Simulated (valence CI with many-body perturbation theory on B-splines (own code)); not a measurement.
**Cn³¹⁺: electric-dipole lines**

Level of theory: configuration interaction combined with many-body perturbation theory (CI+MBPT): three valence electrons over a frozen Dirac-Fock core [Xe] 4f14 5d10, a basis of 8 s, 8 p, 9 d, 9 f, 6 g, 3 h, 2 i functions for each j, with the one-electron correlation potential Σ1, the two-electron term Σ2, the three-electron term Σ3, Breit, model QED; selected CI, second order for the rest (own B-spline code, finite nucleus).

The last digits are not significant, and no measured levels were compared; by estimate large intervals hold to a few tenths of a per cent, small ones and those within an open d or f shell to about a per cent. Core correlation moves these levels by up to 11000 cm⁻¹, and in measured spectra 5 to 20 % of such shifts remained as error; rates that hang on mixing are uncertain with them. The start configuration was taken from a lighter ion of the sequence.

Lines 151 to 188 of 188 in falling wavelength, among levels below 299350 cm⁻¹, chosen from the strongest by gf and those to the six lowest levels. Wavelengths and rates use the calculated energies. Electric multipoles are in the length gauge, E1 and E2 with the static RPA response of the core. Weak lines are less certain than strong ones. Lines between different terms over intervals too small for the method are left out, as are lines whose strength nearly cancels. The highest levels of a list are the least certain.

Levels are named by their leading jj configuration (3d3/2^4 stands for four electrons in 3d with j = 3/2), which in mixed levels can hold well under half, so a name can repeat and another be missing. Letters in brackets count levels of one name in rising energy.

| λ vac (nm) | Upper | Lower | A (s⁻¹) | S (a.u.) |
| --- | --- | --- | --- | --- |
| 60.74 | (5f7/2^2 6s) J=13/2 | (5f5/2^2 5f7/2) J=11/2 [b] | 1.21e+05 | 1.87e-04 |
| 60.28 | (5f5/2 5f7/2 6s) J=5/2 [a] | (5f5/2^3) J=5/2 | 8.54e+03 | 5.54e-06 |
| 59.66 | (5f7/2^2 6s) J=11/2 | (5f5/2^2 5f7/2) J=9/2 [b] | 6.03e+04 | 7.58e-05 |
| 59.43 | (5f5/2 6s^2) J=5/2 | (5f5/2^2 6s) J=7/2 | 3.86e+04 | 2.40e-05 |
| 58.81 | (5f5/2 5f7/2 6s) J=7/2 [b] | (5f5/2^3) J=5/2 | 4.15e+04 | 3.33e-05 |
| 58.64 | (5f5/2 5f7/2 6s) J=11/2 [b] | (5f5/2^2 5f7/2) J=11/2 [a] | 1.82e+04 | 2.17e-05 |
| 57.25 | (5f7/2^2 6s) J=13/2 | (5f5/2^2 5f7/2) J=15/2 | 2.80e+04 | 3.63e-05 |
| 56.74 | (5f7/2^2 6s) J=9/2 | (5f5/2^2 5f7/2) J=7/2 [b] | 1.56e+04 | 1.41e-05 |
| 55.85 | (5f7/2^2 6s) J=7/2 | (5f5/2^2 5f7/2) J=5/2 [b] | 4.57e+04 | 3.14e-05 |
| 54.50 | (5f5/2 5f7/2 6s) J=5/2 [a] | (5f5/2^3) J=3/2 | 1.60e+05 | 7.67e-05 |
| 54.02 | (5f5/2 5f7/2 6s) J=5/2 [b] | (5f5/2^3) J=5/2 | 4.44e+04 | 2.07e-05 |
| 54.01 | (5f5/2 5f7/2 6s) J=3/2 [a] | (5f5/2^3) J=5/2 | 2.34e+05 | 7.29e-05 |
| 53.38 | (5f7/2^2 6s) J=9/2 | (5f5/2^2 5f7/2) J=7/2 [a] | 3.74e+04 | 2.81e-05 |
| 53.07 | (5f7/2^2 6s) J=13/2 | (5f5/2^2 5f7/2) J=13/2 | 1.84e+05 | 1.90e-04 |
| 51.14 | (5f5/2 5f7/2 6s) J=11/2 [a] | (5f5/2^3) J=9/2 | 8.57e+03 | 6.79e-06 |
| 50.72 | (5f5/2 5f7/2 6s) J=3/2 [b] | (5f5/2^3) J=5/2 | 3.36e+05 | 8.64e-05 |
| 50.42 | (5f5/2 5f7/2 6s) J=9/2 [a] | (5f5/2^3) J=9/2 | 3.69e+03 | 2.33e-06 |
| 50.37 | (5f7/2^2 6s) J=7/2 | (5f5/2^2 5f7/2) J=7/2 [a] | 1.38e+05 | 6.98e-05 |
| 50.28 | (5f7/2^2 6s) J=9/2 | (5f5/2^2 5f7/2) J=9/2 [a] | 1.27e+05 | 7.96e-05 |
| 49.99 | (5f7/2^2 6s) J=11/2 | (5f5/2^2 5f7/2) J=13/2 | 5.24e+05 | 3.88e-04 |
| 49.76 | (5f7/2^2 6s) J=7/2 | (5f5/2^2 5f7/2) J=5/2 [a] | 2.28e+04 | 1.11e-05 |
| 49.73 | (5f5/2 5f7/2 6s) J=7/2 [a] | (5f5/2^3) J=9/2 | 1.08e+05 | 5.25e-05 |
| 49.33 | (5f5/2 5f7/2 6s) J=5/2 [b] | (5f5/2^3) J=3/2 | 2.30e+03 | 8.17e-07 |
| 49.33 | (5f5/2 5f7/2 6s) J=3/2 [a] | (5f5/2^3) J=3/2 | 1.84e+04 | 4.37e-06 |
| 47.81 | (5f5/2 5f7/2 6s) J=9/2 [b] | (5f5/2^3) J=9/2 | 3.61e+05 | 1.95e-04 |
| 47.69 | (5f7/2^2 6s) J=11/2 | (5f5/2^2 5f7/2) J=9/2 [a] | 4.33e+03 | 2.78e-06 |
| 47.61 | (5f7/2^2 6s) J=7/2 | (5f5/2^2 5f7/2) J=9/2 [a] | 4.44e+05 | 1.89e-04 |
| 46.95 | (5f7/2^2 6s) J=13/2 | (5f5/2^2 5f7/2) J=11/2 [a] | 4.98e+02 | 3.56e-07 |
| 46.78 | (5f7/2^2 6s) J=9/2 | (5f5/2^2 5f7/2) J=11/2 [a] | 1.14e+04 | 5.75e-06 |
| 46.69 | (5f5/2 5f7/2 6s) J=7/2 [b] | (5f5/2^3) J=9/2 | 5.06e+05 | 2.03e-04 |
| 46.57 | (5f5/2 5f7/2 6s) J=3/2 [b] | (5f5/2^3) J=3/2 | 6.68e+05 | 1.33e-04 |
| 44.61 | (5f5/2 5f7/2 6s) J=1/2 | (5f5/2^3) J=3/2 | 5.34e+05 | 4.68e-05 |
| 44.52 | (5f7/2^2 6s) J=11/2 | (5f5/2^2 5f7/2) J=11/2 [a] | 1.06e+05 | 5.55e-05 |
| 42.84 | (5f5/2 5f7/2 6s) J=11/2 [b] | (5f5/2^3) J=9/2 | 4.29e+04 | 2.00e-05 |
| 41.04 | (5f7/2^2 6s) J=7/2 | (5f5/2^3) J=5/2 | 6.68e+02 | 1.82e-07 |
| 36.14 | (5f7/2^2 6s) J=9/2 | (5f5/2^3) J=9/2 | 1.55e+04 | 3.61e-06 |
| 34.78 | (5f7/2^2 6s) J=11/2 | (5f5/2^3) J=9/2 | 1.66e+03 | 4.14e-07 |
| 34.74 | (5f7/2^2 6s) J=7/2 | (5f5/2^3) J=9/2 | 6.65e+02 | 1.10e-07 |

Time and hardware: the calculation behind this took 2.4 min of wall time on one thread of Arm Neoverse V2. The host was shared with other jobs.
